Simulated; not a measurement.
The numbers below are computed, except where a source is named.
Species: the astatine ion At26+. Configuration: [Kr] 4d10 4f13.

Level of theory: scalar-relativistic Kohn-Sham, PBEsol, spin-polarised, spherical densities, finite nucleus; open shells are filled with parallel spins first (spin-orbit coupling, left out, can overturn this in heavy ions); Fermi nuclear charge, rms radius 5.5391 fm (a radial shooting solver on a logarithmic mesh with Libxc functionals).

Energy parts (Ry):
total: -45119.7514
kinetic: 51570.6885
electron-nucleus: -109872.2381
Hartree: 13937.9252
exchange-correlation: -756.1270

Orbitals (lengths in bohr, moments of r in powers of bohr; <r^-3> diverges for s and p1/2; r(90%) holds 90 % of the orbital's charge):
| orbital | occ. | eigenvalue (Ry) | <r> | <r^4> | <r^-3> | r(90%) |
|---|---|---|---|---|---|---|
| 1s up | 1 | -7097.187 | 0.01529 | 2.956e-07 | - | 0.0281 |
| 1s down | 1 | -7097.188 | 0.01529 | 2.956e-07 | - | 0.0281 |
| 2s up | 1 | -1330.311 | 0.06431 | 0.00004195 | - | 0.100 |
| 2s down | 1 | -1330.307 | 0.06431 | 0.00004195 | - | 0.100 |
| 2p up | 3 | -1140.120 | 0.05881 | 0.00003564 | 34190 | 0.0960 |
| 2p down | 3 | -1140.118 | 0.05881 | 0.00003564 | 34190 | 0.0960 |
| 3s up | 1 | -363.6787 | 0.1658 | 0.001489 | - | 0.243 |
| 3s down | 1 | -363.6022 | 0.1657 | 0.001488 | - | 0.243 |
| 3p up | 3 | -309.6515 | 0.1682 | 0.001686 | 8063 | 0.252 |
| 3p down | 3 | -309.5725 | 0.1682 | 0.001685 | 8067 | 0.252 |
| 3d up | 5 | -257.0583 | 0.1525 | 0.001290 | 957.1 | 0.236 |
| 3d down | 5 | -256.9971 | 0.1525 | 0.001289 | 957.5 | 0.236 |
| 4s up | 1 | -123.6969 | 0.3596 | 0.03024 | - | 0.514 |
| 4s down | 1 | -123.5802 | 0.3596 | 0.03026 | - | 0.514 |
| 4p up | 3 | -105.7361 | 0.3823 | 0.03975 | 2092 | 0.551 |
| 4p down | 3 | -105.6254 | 0.3824 | 0.03979 | 2090 | 0.551 |
| 4d up | 5 | -85.78408 | 0.3952 | 0.04878 | 226.2 | 0.583 |
| 4d down | 5 | -85.67520 | 0.3953 | 0.04886 | 225.9 | 0.583 |
| 4f up | 7 | -64.04914 | 0.3909 | 0.05409 | 50.06 | 0.602 |
| 4f down | 6 | -63.93026 | 0.3912 | 0.05429 | 50.02 | 0.603 |

The highest occupied level is 4f down at -869.82 eV. The electron density at the nucleus is 3.796e+06 e/bohr^3 (large components only).

Time and hardware: the run behind this took 0.25 s of wall time on one thread (processor not recorded).
